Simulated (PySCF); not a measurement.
## Astatine: a sound run and one with changed settings

Sound run: At [Xe] 4f14 5d10 6s2 6p5, At⁺ [Xe] 4f14 5d10 6s2 6p4. Computed with PySCF 2.14 in def2-SVP with the def2 core potential (60 electrons), with a scalar-relativistic core potential. The sound run starts from symmetry-adapted Hartree-Fock orbitals and uses a fine grid where one is needed.

Changed run: initial guess atom, at most 50 SCF cycles, level shift 10.0 hartree.

| species | method | sound run (hartree) | changed run (hartree) | converged |
| --- | --- | --- | --- | --- |
| At | UHF | -261.35338 | -261.35338 | no |
| At | M06-2X | -262.34795 | -262.34795 | no |
| At | PBE0 | -262.47126 | -262.47126 | no |
| At⁺ | UHF | -261.02171 | -261.02171 | no |
| At⁺ | M06-2X | -261.98825 | -261.98823 | no |
| At⁺ | PBE0 | -262.10440 | -262.10437 | no |

A level shift slows the SCF but leaves a converged energy unchanged.

Timing: 16 of the runs behind this (PySCF; 6 unconverged or failed) lasted 0.01 to 8.7 s of wall time each (median 0.54 s), on one thread of Arm Neoverse N1. The hosts were shared with other jobs, which can slow a run. Work shared with other runs, such as the integrals, isn't counted.
